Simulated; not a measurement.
Results of a calculation; reference values are marked as such.
Kinetic energies: the exact non-interacting value of the Kohn-Sham orbitals and orbital-free approximations, in hartree. Species: Ca [Ar] 4s2; Ga+ [Ar] 3d10 4s2; Cs [Xe] 6s1; Tl3+ [Xe] 4f14 5d10. Level of theory: non-relativistic Kohn-Sham, LDA (Slater exchange, Perdew-Wang correlation), spin-polarised, spherical densities, point nucleus (a radial shooting solver on a logarithmic mesh with Libxc functionals). Every spin shell is full or empty, so the densities are truly spherical. Functionals are evaluated on that one density, not self-consistently.

functional           Ca      Ga+       Cs     Tl3+
exact           674.655  1919.69  7546.74  18948.9
Thomas-Fermi     627.72   1799.4   7156.4    18077
von Weizsacker   381.45   935.58   3036.9   6676.6
TF + vW          1009.2   2735.0    10193    24754
TF + vW/9        670.10   1903.3   7493.9    18819
TF + vW/5        704.01   1986.5   7763.8    19413
LC94             675.06   1918.0   7549.7    18952
APBEK            675.86   1919.7   7553.3    18957
revAPBEK         677.96   1924.2   7566.0    18983
Perdew 92        670.18   1903.5   7494.5    18821
Thakkar          673.09   1909.2   7499.0    18800
Pearson          665.07   1895.6   7477.6    18790
LKT              862.28   2361.3   8938.6    21947
PG1              825.22   2269.1   8637.7    21286
DePristo-Kress   674.58   1916.3   7536.5    18911
Ernzerhof        673.58   1910.6   7513.6    18859

Cost: 4 timed runs behind this took 0.14 to 0.26 s of wall time each, on one thread (processor not recorded).
